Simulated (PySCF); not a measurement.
C3H9NOSi (SMILES C=C[Si](C)(N)O), singlet, geometry from GFN2-xTB.

The PySCF input:
```python
from pyscf import gto, scf, dft

mol = gto.Mole()
mol.atom = '''
    C     2.06720658    0.02161319   -1.38052683
    C     1.55300658    0.10130350   -0.16448621
    Si   -0.28638325   -0.03791057    0.24009985
    C    -1.14699149    1.65550648    0.15537641
    N    -1.01075725   -1.05644851   -0.94673497
    O    -0.47298137   -0.70576644    1.73372823
    H     1.43894594   -0.14085246   -2.24018730
    H     3.12618822    0.10934526   -1.57487423
    H     2.23384069    0.26476789    0.66429822
    H    -2.18357130    1.58545242    0.47127954
    H    -0.65811423    2.38328085    0.79672096
    H    -1.13453826    2.05053596   -0.85375909
    H    -0.61020997   -1.97010687   -1.08530962
    H    -2.01560232   -1.12456323   -0.96090134
    H    -0.16775144   -0.25637984    2.51647372
'''
mol.basis = 'sto-3g'
mol.verbose = 4
mol.max_memory = 1800
mol.build()

mf = dft.RKS(mol)
mf.xc = 'pbe'
mf = mf.density_fit(auxbasis='def2-universal-jkfit')
mf.kernel()
```

**Question.** What is the computed nuclear repulsion energy (PySCF with DF-PBE/STO-3G)?

**Answer.** 307.8734 Eh

**Question.** Give the Mulliken (on the basis functions themselves) charges in atom order at the level DF-PBE/STO-3G.

**Answer.** C1 -0.18, C2 -0.27, Si3 0.92, C4 -0.42, N5 -0.58, O6 -0.44, H7 0.08, H8 0.08, H9 0.06, H10 0.07, H11 0.07, H12 0.08, H13 0.17, H14 0.17, H15 0.19

**Question.** What number of basis functions does DF-PBE/STO-3G give?

**Answer.** 43
